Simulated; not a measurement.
Neutral tellurium, 52 electrons, occupied as [Kr] 4d9.5 5s2 5p4.5 (fractional occupations, a model configuration).

All-electron calculation, Dirac Kohn-Sham, B86b exchange with PBE correlation, spin-unpolarised, spherical densities, point nucleus; open shells fill j = l - 1/2 first. Program: a radial shooting solver on a logarithmic mesh with Libxc functionals.

Energy parts (Ry):
total: -13593.80175
kinetic: 14377.29947
electron-nucleus: -33009.59728
Hartree: 5391.70745
exchange-correlation: -353.21139

Orbitals (lengths in bohr, moments of r in powers of bohr):
| orbital | occ. | eigenvalue (Ry) | <r^2> | <1/r> | <r^4> |
|---|---|---|---|---|---|
| 1s1/2 | 2 | -2323.633 | 0.001048 | 55.59 | 2.871e-06 |
| 2s1/2 | 2 | -356.4836 | 0.01687 | 12.94 | 0.0004914 |
| 2p1/2 | 2 | -334.0010 | 0.01250 | 12.93 | 0.0003148 |
| 2p3/2 | 4 | -313.8223 | 0.01379 | 11.96 | 0.0003751 |
| 3s1/2 | 2 | -71.19133 | 0.1185 | 4.604 | 0.02140 |
| 3p1/2 | 2 | -61.95128 | 0.1133 | 4.513 | 0.02053 |
| 3p3/2 | 4 | -58.18960 | 0.1215 | 4.276 | 0.02351 |
| 3d3/2 | 4 | -41.90076 | 0.1029 | 4.127 | 0.01945 |
| 3d5/2 | 6 | -41.11416 | 0.1053 | 4.066 | 0.02030 |
| 4s1/2 | 2 | -12.33285 | 0.6576 | 1.840 | 0.6381 |
| 4p1/2 | 2 | -9.15001 | 0.7276 | 1.728 | 0.8086 |
| 4p3/2 | 4 | -8.43054 | 0.7797 | 1.652 | 0.9298 |
| 4d3/2 | 4 | -3.34215 | 1.069 | 1.394 | 1.989 |
| 4d5/2 | 5.5 | -3.23199 | 1.096 | 1.374 | 2.093 |
| 5s1/2 | 2 | -1.17239 | 4.758 | 0.6377 | 35.34 |
| 5p1/2 | 2 | -0.51652 | 7.284 | 0.5168 | 90.70 |
| 5p3/2 | 2.5 | -0.45338 | 8.044 | 0.4902 | 111.6 |

The highest occupied level is 5p3/2 at -6.169 eV. The density falls to 0.001 e/bohr^3 at r = 4.58 bohr.

Time and hardware: the calculation behind this took 0.1 s on one thread (processor not recorded).
